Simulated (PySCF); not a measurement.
Species: C₆H₇P.
Structure used (GFN2-xTB), in Å, numbered top down from 1:
```
atom  x, y, z in Å
P1     3.8035    1.1364   -0.1245
C2     2.2846    0.7834   -0.0667
C3     0.9433    0.4285   -0.0220
C4    -0.0876    1.1947    0.3629
C5    -1.3923    0.4743    0.2571
C6    -0.9803   -0.9927    0.0476
C7     0.4677   -0.9396   -0.4608
H8    -0.0186    2.2182    0.6886
H9    -2.0116    0.6114    1.1455
H10   -1.9601    0.8569   -0.5978
H11   -1.6379   -1.5104   -0.6490
H12   -1.0148   -1.5212    1.0014
H13    1.0880   -1.7384   -0.0529
H14    0.5152   -1.0022   -1.5515
```

NICS = −σ at a ghost point: NICS(0) at the centroid of the ring atoms, NICS(1) 1 Å to either side along the normal of their mean plane, zz for the tensor component along that normal. Level: GIAO PBE0/pcSseg-1 (PySCF, non-relativistic, gas phase) on the GFN2-xTB geometry, one conformer.

Ring bond lengths (Å), with Mayer bond orders in brackets: C3–C4 1.341 (1.73), C4–C5 1.494 (1.03), C5–C6 1.538 (1.03), C6–C7 1.536 (1.01), C7–C3 1.513 (1.02).

Task: What do the NICS probes read (ppm)?

Result: 
```tsv
ring	type	NICS(0)	NICS(1), two faces	NICS(1)zz, two faces	rms pucker (Å)	centre to ring atoms, mean (Å)
C3–C4–C5–C6–C7	5-membered carbocycle; formal bonds 1 double, 4 single	-3.9	-3.8 / -2.9	-3.2 / -2.0	0.10	1.26
```

Task: What can be read from them?

Result: 
- C3–C4–C5–C6–C7: mean NICS(1)zz -2.6 ppm, near zero. C5, C6, C7 have four or more neighbours; no verdict on aromaticity is drawn.

On one thread, x86-64 server, shared host, this took 13 s wall. This is the whole shielding run at PBE0/pcSseg-1, SCF included.
